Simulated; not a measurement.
Isomers of C2H9ClSi2, relaxed with PBE0-D4/def2-TZVP; electronic energies, one conformer each and not always the lowest. Functionals use def2-TZVPP; CBS adds triple-zeta CCSD(T) − MP2 to the MP2 limit of def2-TZVPP and def2-QZVPP.

Order them by energy at frozen-core CCSD(T)/CBS, lowest first. (An estimate is asked.)
A. `C[SiH](C)[SiH2]Cl`
B. `C[Si](C)([SiH3])Cl`
C. `C[SiH2][SiH](C)Cl`
D. `CC[SiH]([SiH3])Cl`
E. `[SiH3]CC([SiH3])Cl`

B (0.0 kcal/mol), C (2.1 kcal/mol), A (3.4 kcal/mol), D (13.9 kcal/mol), E (55.1 kcal/mol).

How do ωB97M-V, MP2/CBS(def2), B3LYP, PBE0-D4 place them (kcal/mol, against `C[Si](C)([SiH3])Cl`)? (Best estimate.)

Computed: 
| isomer | ωB97M-V | MP2/CBS(def2) | B3LYP | PBE0-D4 |
| --- | --- | --- | --- | --- |
| `C[SiH2][SiH](C)Cl` | 2.2 | 2.2 | 1.5 | 2.1 |
| `C[SiH](C)[SiH2]Cl` | 3.5 | 3.6 | 3.0 | 3.5 |
| `CC[SiH]([SiH3])Cl` | 14.5 | 14.6 | 13.5 | 14.1 |
| `[SiH3]CC([SiH3])Cl` | 55.0 | 55.8 | 55.8 | 57.4 |

B3LYP here is the variant with VWN-RPA as its local correlation; programs differ in this.

Wall-clock times of runs on species here (14 atoms): PBE0-D4/def2-TZVPP single point (5 runs), 1.5 to 4.2 s each; PBE0-D4/def2-TZVP relaxation (5 runs), 13 to 20 s each. They ran on one NVIDIA H100 GPU, with 2 threads of AMD EPYC 7R13. The hosts and some GPUs were shared, and the program was a development build.
